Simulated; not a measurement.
Relaxation of F3H5O2SW (12 atoms, charge 0, multiplicity 1), to a largest force component of 0.03 eV/Å in at most 50 steps.

Level of theory: RKS PBE/def2-SVP.

```xyz
12
Properties=species:S:1:pos:R:3
W -0.018 -0.053 -0.088
O -0.436 0.080 1.801
H -1.012 0.851 1.991
F 1.705 0.098 -0.853
F -0.915 1.615 -0.005
H -1.389 -1.064 -0.197
O 0.680 -1.716 0.493
H 0.221 -2.268 1.156
F -0.541 0.026 -1.903
S 2.277 1.906 1.915
H 3.122 0.890 1.589
H 1.412 1.038 2.559
```

Q: Where does it end, and by what steps?

A: It did not converge within its limit. After 49 steps the energy has fallen by 0.385 eV; H11 moved furthest, 2.91 Å.

```tsv
step	energy less start (eV)	largest force component (eV/Å)	accepted
0	0.0000	0.421	yes
2	-0.0455	0.169	yes
4	-0.0533	0.073	yes
6	-0.0633	0.254	yes
8	-0.0716	0.419	yes
10	-0.0866	0.105	yes
12	-0.1040	0.635	yes
14	-0.1344	0.292	yes
16	-0.1601	0.726	yes
18	-0.1892	0.360	yes
20	-0.2262	0.583	yes
22	-0.2464	0.283	yes
24	-0.2583	0.052	yes
26	-0.2656	0.188	yes
28	-0.2737	0.323	yes
30	-0.2870	0.322	yes
32	-0.3065	0.172	yes
34	-0.3225	0.218	yes
36	-0.3281	0.450	yes
38	-0.3407	0.335	yes
40	-0.3554	0.270	yes
42	-0.3713	0.143	yes
44	-0.3742	0.489	no
46	-0.3824	0.124	yes
48	-0.3845	0.133	yes
49	-0.3852	0.053	yes
```

```xyz
12
Properties=species:S:1:pos:R:3
W 0.217 -0.585 -0.120
O 0.664 -0.430 1.679
H 0.932 0.388 2.206
F 1.691 -1.623 -0.738
F 0.302 1.323 -0.036
H -1.481 -0.262 -0.018
O -0.585 -2.293 0.088
H -1.530 -2.381 0.309
F -0.027 -0.184 -1.945
S 1.386 2.370 2.912
H 0.879 2.736 1.699
H 2.657 2.346 2.423
```

Time of the run: 87 s on 4 threads of Intel(R) Xeon(R) CPU @ 2.60GHz (Ice Lake), on a shared host, peak memory 0.25 GiB.
